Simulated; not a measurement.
Results of a calculation; reference values are marked as such.
All-electron atom: the zirconium ion Zr4+ in [Ar] 3d9.5 4s2 4p6 5s0.5 (fractional occupations, a model configuration).

Code: a radial shooting solver on a logarithmic mesh with Libxc functionals. Model: Dirac Kohn-Sham, B86b exchange with PBE correlation, spin-unpolarised, spherical densities, point nucleus; open shells fill j = l - 1/2 first.

Energy parts (Ry):
| part | energy |
|---|---|
| total | -7186.37165 |
| kinetic | 7427.71254 |
| electron-nucleus | -17201.73133 |
| Hartree | 2813.14238 |
| exchange-correlation | -225.49525 |

Orbitals (lengths in bohr, moments of r in powers of bohr):
| orbital | occ. | eigenvalue (Ry) | <1/r> | small-component weight |
|---|---|---|---|---|
| 1s1/2 | 2 | -1314.047 | 41.26 | 2.12e-02 |
| 2s1/2 | 2 | -185.8427 | 9.343 | 4.31e-03 |
| 2p1/2 | 2 | -170.4824 | 9.316 | 4.31e-03 |
| 2p3/2 | 4 | -164.1710 | 8.913 | 4.18e-03 |
| 3s1/2 | 2 | -33.83265 | 3.177 | 1.13e-03 |
| 3p1/2 | 2 | -28.11993 | 3.074 | 1.08e-03 |
| 3p3/2 | 4 | -27.10190 | 2.977 | 1.04e-03 |
| 3d3/2 | 4 | -17.05994 | 2.781 | 9.32e-04 |
| 3d5/2 | 5.5 | -16.87221 | 2.756 | 9.22e-04 |
| 4s1/2 | 2 | -7.40231 | 1.165 | 2.57e-04 |
| 4p1/2 | 2 | -5.78623 | 1.060 | 2.20e-04 |
| 4p3/2 | 4 | -5.63589 | 1.035 | 2.13e-04 |
| 4d3/2 | 0 | -3.22207 | 0.8011 | 1.37e-04 |
| 4d5/2 | 0 | -3.20398 | 0.7962 | 1.36e-04 |
| 5s1/2 | 0.5 | -2.57874 | 0.4974 | 6.88e-05 |
| 5p1/2 | 0 | -2.13099 | 0.4442 | 5.78e-05 |
| 5p3/2 | 0 | -2.09951 | 0.4372 | 5.66e-05 |

The highest occupied level is 5s1/2 at -35.086 eV. The configuration is held as typed, so some empty levels lie below it. The density falls to 0.001 e/bohr^3 at r = 3.43 bohr. Summed over all electrons, <r^2> = 22.72 bohr^2, which gives a Langevin (diamagnetic) susceptibility term of -18 x 10^-6 cm^3/mol.

Run time: the run behind this took 0.22 s of wall time on one thread (processor not recorded).
